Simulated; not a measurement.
Results of a calculation; reference values are marked as such.
All-electron atom: Pa71+ in [Ar] 3d2. Level of theory: Dirac Kohn-Sham, relativistic LDA (MacDonald-Vosko exchange, VWN5 correlation), spin-unpolarised, spherical densities, finite nucleus; open shells fill j = l - 1/2 first; Fermi nuclear charge, rms radius 5.6995 fm (a radial shooting solver on a logarithmic mesh with Libxc functionals). Some entries of the table are withheld. Estimate them.

orbital,occ.,eigenvalue (eV),<r^2> (bohr^2),r(max) (bohr)
1s1/2,2,-117562.5,0.0002729,0.008340
2s1/2,2,-26466.18,0.003969,0.04949
2p1/2,2,-25793.48,(1),(2)
2p3/2,4,-22178.91,(3),(4)
3s1/2,2,-10254.01,0.02342,0.1355
3p1/2,2,(5),0.02075,0.1249
3p3/2,4,(6),0.02556,0.1406
3d3/2,2,-8686.409,0.01855,(7)
3d5/2,0,-8480.894,0.01980,(8)
4s1/2,0,(9),(10),0.2742
4p1/2,0,-5223.179,0.07958,0.2663
4p3/2,0,-4859.573,0.09233,0.2890

Answer. 
(1) 2p1/2 <r^2> (bohr^2): 0.002736
(2) 2p1/2 r(max) (bohr): 0.03540
(3) 2p3/2 <r^2> (bohr^2): 0.003859
(4) 2p3/2 r(max) (bohr): 0.04407
(5) 3p1/2 eigenvalue (eV): -9989.903
(6) 3p3/2 eigenvalue (eV): -9045.000
(7) 3d3/2 r(max) (bohr): 0.1066
(8) 3d5/2 r(max) (bohr): 0.1107
(9) 4s1/2 eigenvalue (eV): -5338.099
(10) 4s1/2 <r^2> (bohr^2): 0.08350

The calculation behind this needed 0.06 s (wall time) on one thread (processor not recorded).
